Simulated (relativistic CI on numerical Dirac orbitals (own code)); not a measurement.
Sensitivity of the levels of Np⁵⁴⁺ to α

Method of calculation: Dirac-Coulomb-Breit CI, orbitals from a KLI potential per configuration, derivatives by finite differences, unscaled Slater integrals, QED left out (own radial code, finite nucleus).

CI space (outside the closed core [Ar] 3d10): 4s2 4p6 4d3, 4s2 4p6 4d2 4f, 4s2 4p5 4d4, 4s2 4p6 4d 4f2, 4s 4p6 4d4, 4p6 4d5, 4s2 4p6 4d 4f 5s, 4s2 4p6 4d2 5s. Levels of other configurations are missing.

With x = (α/α₀)² − 1 an excitation energy changes as ω = ω₀ + qx; K = 2q/ω₀ is the relative enhancement. Terms are leading LS components, so labels can repeat.

Lowest level 4s2 4p6 4d3 2D_3/2.

| Level | ω₀ (cm⁻¹) | q (cm⁻¹) | K |
| --- | --- | --- | --- |
| 4s2 4p6 4d3 4F_5/2 | 461512 | 517300 | 2.24 |
| 4s2 4p6 4d3 4P_3/2 | 485828 | 514900 | 2.12 |
| 4s2 4p6 4d3 4P_1/2 | 510781 | 516200 | 2.02 |
| 4s2 4p6 4d3 2G_7/2 | 511703 | 518900 | 2.03 |
| 4s2 4p6 4d3 2H_9/2 | 511745 | 513200 | 2.01 |
| 4s2 4p6 4d3 2D_5/2 | 617656 | 527000 | 1.71 |
| 4s2 4p6 4d3 4F_7/2 | 962214 | 1.032e+06 | 2.15 |
| 4s2 4p6 4d3 4F_9/2 | 987738 | 1.034e+06 | 2.09 |
| 4s2 4p6 4d3 4P_3/2 | 1002879 | 1.036e+06 | 2.07 |
| 4s2 4p6 4d3 2P_1/2 | 1017332 | 1.036e+06 | 2.04 |
| 4s2 4p6 4d3 4P_5/2 | 1019889 | 1.031e+06 | 2.02 |
| 4s2 4p6 4d3 2H_11/2 | 1032734 | 1.031e+06 | 2 |
| 4s2 4p6 4d3 2F_5/2 | 1066010 | 1.041e+06 | 1.95 |

At this charge energies of transitions that change n are usually good to better than 1 %, and those within a shell (Δn = 0) to a few per cent.
